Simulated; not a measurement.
Species: Sg9+. Configuration: [Rn] 5f11. Method: scalar-relativistic Kohn-Sham, PBE, spin-polarised, spherical densities, point nucleus; open shells are filled with parallel spins first (spin-orbit coupling, left out, can overturn this in heavy ions); computed with a radial shooting solver on a logarithmic mesh with Libxc functionals.

Radial electron density D(r) = 4 pi r^2 rho(r):

```
   r/bohr * D(r) (the largest magnitude, 218, reaches the edge; | marks zero)
 0.001287 |               *
 0.001487 |                  *
 0.001717 |                    *
 0.001983 |                       *
 0.002272 |                          *
 0.002624 |                             *
  0.00303 |                                *
   0.0035 |                                  *
 0.004042 |                                     *
 0.004668 |                                       *
  0.00539 |                                        *
 0.006176 |                                        *
 0.007132 |                                        *
 0.008237 |                                      *
 0.009513 |                                     *
  0.01099 |                                   *
  0.01269 |                                  *
  0.01465 |                                  *
  0.01679 |                                    *
  0.01939 |                                       *
  0.02239 |                                            *
  0.02586 |                                                 *
  0.02986 |                                                     *
  0.03449 |                                                      *
  0.03983 |                                                    *
  0.04563 |                                                *
   0.0527 |                                            *
  0.06086 |                                          *
  0.07029 |                                             *
  0.08118 |                                                  *
  0.09375 |                                                     *
   0.1083 |                                                    *
    0.124 |                                              *
   0.1433 |                                       *
   0.1654 |                                   *
   0.1911 |                                     *
   0.2207 |                                        *
   0.2548 |                                       *
   0.2943 |                                *
   0.3372 |                       *
   0.3894 |                 *
   0.4497 |               *
   0.5194 |               *
   0.5998 |              *
   0.6927 |            *
      0.8 |         *
   0.9166 |      *
    1.059 |    *
    1.222 |   *
    1.412 | *
     1.63 |*
    1.883 *
    2.175 *
    2.491 *
    2.877 *
    3.323 *
    3.838 *
```

D(r) has 5 maxima, at r = 0.00613, 0.0339, 0.0976, 0.233, 0.519 bohr, and minima at 0.0135, 0.0604, 0.168, 0.461 bohr, inside which lie 1.79, 10.62, 30.25, 63.32 electrons.

The calculation behind this took 0.36 s on one thread (processor not recorded).
